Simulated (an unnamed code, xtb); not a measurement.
One start, two levels: C2H7Si2 (charge -1), drawn as [CH-]1C[SiH2][SiH2]1.

```xyz
11

Si     0.0478    -1.2580    -0.1576
C     -0.9661     0.0054     0.7807
C     -0.3561     1.3072     0.2349
Si     0.8985     0.5931    -0.9589
H      0.9802    -1.9905     0.7117
H     -0.7493    -2.0029    -1.1432
H     -2.0388    -0.0677     0.5064
H     -0.8162    -0.0929     1.8767
H      0.1793     1.8502     1.0425
H      2.2850     0.8277    -0.5294
H      0.5358     0.8286    -2.3640
```
Charge -1, spin multiplicity 1.

With GFN2-xTB as run in xtb the first stationary point (minimum) lies 85.0 kJ/mol below the start; the intended bonds are there; point group C1.

### Question
What does PBE-D3(BJ)/def2-TZVPD, restricted in the unnamed code give from the same start?

### Answer
The same connectivity: the first stationary point (minimum) lies 104.5 kJ/mol below the start; the intended bonds are there; point group C1.
Distances (Å): Si1–C2 1.908, Si1–Si4 2.317, Si1–H5 1.516, Si1–H6 1.538, C2–C3 1.531, C2–H7 1.117, C2–H8 1.112, C3–Si4 1.802, C3–H9 1.100, Si4–H10 1.530, Si4–H11 1.552; angles (°): C2–Si1–Si4 80.0, C2–Si1–H5 111.2, C2–Si1–H6 117.6, Si4–Si1–H5 116.5, Si4–Si1–H6 128.5, H5–Si1–H6 101.9, Si1–C2–C3 91.8, Si1–C2–H7 113.0, Si1–C2–H8 113.4, C3–C2–H7 118.2, C3–C2–H8 114.5, H7–C2–H8 105.9, C2–C3–Si4 110.0, C2–C3–H9 120.0 (the first ones only). PBE-D3(BJ): Another start of this set ends 125.0 kJ/mol lower at this level (bonds 4 C–H, 4 C–Si, 3 H–Si; Cs). Bonds are judged by distance (1.2 times the sum of covalent radii, 1.32 for bridging hydrogen, 1.5 where pieces are held stiffly; atoms across a flat four-ring of two O, N, S or halogen bridges, and doubly bridged s-block atoms, are not joined).
